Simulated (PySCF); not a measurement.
A calculated (UHF, PySCF 2.14, ANO-RCC-VTZP, the spin-free X2C one-electron Hamiltonian (Gaussian nucleus)) atom or ion has these occupied shells.

```
shell  electrons  orbital energy (eV)  rms radius, mean of both spins (bohr)
   1s          2            -101705.8                                 0.0166
   2s          2             -18777.5                                 0.0672
   2p          6             -15978.7                                 0.0626
   3s          2              -4715.1                                  0.171
   3p          6              -3911.5                                  0.175
   3d         10              -3103.6                                  0.161
   4s          2              -1187.7                                  0.372
   4p          6              -919.04                                  0.397
   4d         10              -611.09                                  0.419
   4f         14              -280.43                                  0.430
   5s          2              -255.35                                  0.800
   5p          6              -172.91                                  0.898
   5d         10              -74.157                                   1.10
   6s          2              -41.723                                   1.92
   6p          6              -21.906                                   2.37
```

(1) Name the element and its charge.

Answers

(1) Fr⁺ (francium, charge +1), in [Rn], closed-shell 1S.
